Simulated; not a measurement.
The gradient vanishes at this geometry of Si(SiH3)4 (point group Cs).

```xyz
17

Si     0.1193    -0.1193     1.3425
Si     2.1397     0.0721    -0.0458
H      2.9951     1.0167     0.7367
H      2.8469    -1.2440    -0.0974
H      2.0203     0.5860    -1.4513
Si     0.0082     2.0452     0.1670
H     -0.2765     2.1145    -1.3002
H     -1.0429     2.8146     0.9048
H      1.3201     2.7252     0.4152
Si    -2.0452    -0.0082     0.1670
H     -2.1145     0.2765    -1.3002
H     -2.7252    -1.3201     0.4152
H     -2.8146     1.0429     0.9048
Si    -0.0721    -2.1397    -0.0458
H     -1.0167    -2.9951     0.7367
H     -0.5860    -2.0203    -1.4513
H      1.2440    -2.8469    -0.0974
```
Charge 0, spin multiplicity 1.

### Question
Is this stationary point a minimum or a saddle point for PBE/def2-TZVP, restricted as run? Give the evidence from the Hessian.

### Answer
Saddle of order 2, 142i, 60i cm⁻¹. Vibrational wavenumbers (cm⁻¹): 142i, 60i, 45, 98, 164, 177, 179, 227, 236, 263, 332, 366 (the lowest ones). The lowest imaginary mode moves mainly H8, H13, H11, H7, H9. Stepping along it and relaxing lowers the energy by 48.1 kcal/mol: the bonds are kept, in a shape that is tetrahedral (that point against this one: Si–Si 2.35 against 2.46/2.47 Å; sorted bond angles differing by up to 37°; H–Si–Si–Si torsions 60° against 5/15/43°), and the point group is then Td (minimum).
